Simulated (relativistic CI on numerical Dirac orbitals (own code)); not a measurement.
**Cubic crystal-field splitting of Pa4+ by operator equivalents**

Problem. Pa4+ (5f) sits in a cubic field with the Wybourne parameters B⁴₀ = 1160 and B⁶₀ = 2440 cm⁻¹. Find the levels of its ground J multiplet, neglecting the mixing with the other J.

Working.
1. One f electron has the ground level ²F5/2 with g_J = 6/7 and the Stevens factor β = 2/315. Rank 6 cannot act within J = 5/2.
2. Stevens form: B₄ = β B⁴₀/8 = 0.9206 cm⁻¹, in H = B₄(O₄⁰ + 5O₄⁴).
3. The eigenvalues of O₄⁰ + 5O₄⁴ for J = 5/2 are −240 (Γ7 doublet) and +120 (Γ8 quartet): E(Γ7) = -221.0, E(Γ8) = 110.5 cm⁻¹.
4. Order and energies above the lowest: Γ7 0.0, Γ8 331.4 cm⁻¹. A Γ7 ground doublet has the isotropic |g| = 1.429.

Check. Diagonalising spin-orbit coupling (free-ion gap 5501 cm⁻¹, from a Dirac-Coulomb-Breit calculation) and field together in all 14 states gives Γ7 0.0, Γ8 344.6 cm⁻¹, with |g| = 1.510. The other multiplet starts at 5625 cm⁻¹; the differences from the hand values come from J mixing and grow with the ratio of the field to that gap.
